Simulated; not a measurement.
Results of a calculation; reference values are marked as such.
Question: Neutral mendelevium, 101 electrons, occupied as [Rn] 5f13 7s1 7p1 (not the ground configuration). Code: a radial shooting solver on a logarithmic mesh with Libxc functionals. Model: Dirac Kohn-Sham, PBE, spin-unpolarised, spherical densities, finite nucleus; open shells are shared between the two j in proportion to 2j + 1; Fermi nuclear charge, rms radius 5.89 fm (estimated from 0.836 A^(1/3) + 0.57 fm). Some entries of the table are withheld. Estimate them.

| orbital | occ. | eigenvalue (hartree) | r(max) (bohr) |
|---|---|---|---|
| 1s1/2 | 2 | -5356.790 | 0.006778 |
| 2s1/2 | 2 | -1037.860 | 0.04183 |
| 2p1/2 | 2 | -1005.774 | 0.02891 |
| 2p3/2 | 4 | -779.4612 | 0.03909 |
| 3s1/2 | 2 | -269.4929 | 0.1188 |
| 3p1/2 | 2 | -254.4163 | 0.1092 |
| 3p3/2 | 4 | -201.0122 | 0.1292 |
| 3d3/2 | 4 | -177.2821 | 0.09855 |
| 3d5/2 | 6 | -167.1019 | 0.1037 |
| 4s1/2 | 2 | -72.19167 | 0.2633 |
| 4p1/2 | 2 | (1) | 0.2583 |
| 4p3/2 | 4 | (2) | 0.2959 |
| 4d3/2 | 4 | -39.39958 | 0.2824 |
| 4d5/2 | 6 | -36.82932 | 0.2927 |
| 4f5/2 | 6 | -22.12559 | 0.2438 |
| 4f7/2 | 8 | -21.40735 | 0.2482 |
| 5s1/2 | 2 | (3) | 0.5346 |
| 5p1/2 | 2 | -13.69556 | 0.5446 |
| 5p3/2 | 4 | -9.89448 | 0.6191 |
| 5d3/2 | 4 | -5.58081 | 0.6538 |
| 5d5/2 | 6 | -5.02088 | 0.6770 |
| 6s1/2 | 2 | -2.32410 | 1.121 |
| 6p1/2 | 2 | (4) | 1.213 |
| 6p3/2 | 4 | (5) | 1.439 |
| 5f5/2 | 5.57143 | -0.30755 | (6) |
| 5f7/2 | 7.42857 | -0.22881 | (7) |
| 7s1/2 | 1 | -0.19279 | 3.072 |
| 7p1/2 | 0.333333 | -0.08051 | 4.114 |
| 7p3/2 | 0.666667 | -0.05393 | 5.068 |

Answer: 
(1) 4p1/2 eigenvalue (hartree): -65.11904
(2) 4p3/2 eigenvalue (hartree): -50.55748
(3) 5s1/2 eigenvalue (hartree): -16.64346
(4) 6p1/2 eigenvalue (hartree): -1.44701
(5) 6p3/2 eigenvalue (hartree): -0.87617
(6) 5f5/2 r(max) (bohr): 0.7969
(7) 5f7/2 r(max) (bohr): 0.8145

The run behind this needed 0.22 s of wall time on one thread (processor not recorded).
